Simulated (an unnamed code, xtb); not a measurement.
One start, two levels: C4H5Si (intended: SMILES [C]1=CC=C[SiH2]1), every atom displaced at random, sigma 0.10 A.

```xyz
10

C      1.2735     0.0228    -0.9595
C      1.0868    -0.8642    -0.1509
C     -0.0711    -1.0422     0.5842
C     -1.0588     0.0649     0.6793
Si    -0.2536     1.2417    -0.5269
H      1.7330    -1.6449    -0.2954
H     -0.0800    -1.7318     1.3462
H     -1.6054     0.1244     1.3426
H     -1.1401     1.3401    -1.8941
H      0.1156     2.4892    -0.1255
```
Charge 0, spin multiplicity 2.

With GFN2-xTB as run in xtb the first stationary point (minimum) lies 329.3 kJ/mol below the start; the intended bonds are there; point group Cs.

Question: What does PBE0/def2-TZVP, unrestricted as run in the unnamed code give from the same start?

Answer: The same connectivity: the first stationary point (minimum) lies 352.5 kJ/mol below the start; the intended bonds are there; point group Cs.
Distances (Å): C1–C2 1.325, C1–Si5 1.860, C2–C3 1.490, C2–H6 1.087, C3–C4 1.344, C3–H7 1.088, C4–Si5 1.871, C4–H8 1.083, Si5–H9 1.485, Si5–H10 1.485; angles (°): C2–C1–Si5 110.7, C1–C2–C3 113.7, C1–C2–H6 125.9, C3–C2–H6 120.4, C2–C3–C4 117.7, C2–C3–H7 118.9, C4–C3–H7 123.4, C3–C4–Si5 107.5, C3–C4–H8 122.1, Si5–C4–H8 130.5, C1–Si5–C4 90.4, C1–Si5–H9 113.4, C1–Si5–H10 113.5, C4–Si5–H9 114.6 (the first ones only). GFN2-xTB: This xTB method has no spin polarisation; the multiplicity only sets the occupations.
PBE0: <S²> = 0.78. Bonds are judged by distance (1.2 times the sum of covalent radii, 1.32 for bridging hydrogen, 1.5 where pieces are held stiffly; atoms across a flat four-ring of two O, N, S or halogen bridges, and doubly bridged s-block atoms, are not joined).
